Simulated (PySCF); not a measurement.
Al(Cl)2(Me)(OH2) (CH5AlCl2O), SMILES O.[CH3][Al]([Cl])[Cl] (of its parts, which are bonded in the computed structure), neutral, multiplicity 1.

Coordinates come from a ωB97X-D3(BJ)/def2-SVP optimisation. The structure was generated by enumeration; whether it is a known compound was not checked.

Computed with B3LYP/def2-TZVP (PySCF).

The molecule is in vacuum.

Estimate the frontier levels, gap, dipole moment and polarisability. (An estimate is asked for; the answer gives what the named calculation found.)


```
Item                                                                                                             Value
---------------------------------------------------------------------------------------------  -----------------------
highest occupied level                                                                                        -8.00 eV
lowest empty level                                                                                            -0.81 eV
orbital gap                                                                                                    7.19 eV
dipole moment                                                                                                   3.92 D
quadrupole, principal values (traceless, Buckingham form, about the centre of nuclear charge)  -8.49, -6.14, 14.63 D·Å
mean static polarisability                                                                        66.1 bohr³ (9.79 Å³)
polarisability, principal values                                                                59.0, 68.6, 70.7 bohr³
```
